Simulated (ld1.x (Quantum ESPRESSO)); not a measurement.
# Configuration tests for Cm (Z = 96) (RRKJ)

| Quantity | Value |
| --- | --- |
| Element | curium |
| Generator | ld1.x (Quantum ESPRESSO) 7.5 |
| Type | norm-conserving RRKJ (Kleinman–Bylander form) |
| Functional | PBE |
| Relativity | fully relativistic |
| Frozen core | [Xe] 4f14 5d10 |
| Valence charge | 18 |
| Reference configuration | 5f7 6s2 6p6 6d1 7s1.5 7p0 (charge +0.5) |
| Partial waves | 6p (bound): rc 2.20 bohr; 6d (bound): rc 3.95 bohr; 5f (bound): rc 1.20 bohr; 6s (bound): rc 1.90 bohr |
| Local potential | the s channel |
| Core correction | none |

Open shells are filled in proportion to 2j + 1 (rel_dist='average').

Occupied shells without a wave of their own: 7s. They enter only through the test configuration that unscreens the potential.

Energies are relative to the spin-unpolarised reference configuration 5f7 6s2 6p6 6d1 7s1.5 7p0; without spin polarisation the order of configurations can differ from experiment.

```json
{"valence configuration": "5f7 6s2 6p6 6d1 7s2 7p0", "charge": "0", "ΔE all-electron (eV)": "-2.906", "error AE − PS (meV)": "+297"}
{"valence configuration": "5f7 6s2 6p6 6d1 7s1 7p0", "charge": "+1", "ΔE all-electron (eV)": "4.247", "error AE − PS (meV)": "-383"}
{"valence configuration": "5f7 6s2 6p6 6d1 7s0 7p0", "charge": "+2", "ΔE all-electron (eV)": "17.082", "error AE − PS (meV)": "-1473"}
{"valence configuration": "5f7 6s2 6p6 6d0 7s2 7p0", "charge": "+1", "ΔE all-electron (eV)": "2.310", "error AE − PS (meV)": "+414"}
{"valence configuration": "5f7 6s1 6p6 6d1 7s2 7p0", "charge": "+1", "ΔE all-electron (eV)": "58.150", "error AE − PS (meV)": "+531"}
{"valence configuration": "5f7 6s2 6p6 6d0 7s2 7p1", "charge": "0", "ΔE all-electron (eV)": "-1.637", "error AE − PS (meV)": "+407"}
{"valence configuration": "5f7 6s2 6p6 6d2 7s0 7p0", "charge": "+1", "ΔE all-electron (eV)": "6.392", "error AE − PS (meV)": "-1086"}
```

Levels in the configuration 5f7 6s2 6p6 6d1 7s1 7p0:

```json
{"level": "5f j=5/2", "all-electron (eV)": "-13.816", "pseudo (eV)": "-14.049"}
{"level": "5f j=7/2", "all-electron (eV)": "-12.418", "pseudo (eV)": "-12.647"}
{"level": "6s j=1/2", "all-electron (eV)": "-62.140", "pseudo (eV)": "-62.361"}
{"level": "6p j=1/2", "all-electron (eV)": "-41.437", "pseudo (eV)": "-41.645"}
{"level": "6p j=3/2", "all-electron (eV)": "-29.550", "pseudo (eV)": "-29.737"}
{"level": "6d j=3/2", "all-electron (eV)": "-8.262", "pseudo (eV)": "-8.382"}
{"level": "6d j=5/2", "all-electron (eV)": "-7.566", "pseudo (eV)": "-7.680"}
{"level": "7s j=1/2", "all-electron (eV)": "-9.890", "pseudo (eV)": "-10.753"}
```

The 7s level has no wave, so the channel is fitted at the deeper level alone: the likely source of the large errors.

A Bessel basis up to 400 Ry misses an occupied level by 1.01 Ry, so cutoffs and ghosts were not judged. The potential misses its own reference levels by up to 0.7 eV.

Time and hardware: the run behind this took 3 s on one thread (processor not recorded).
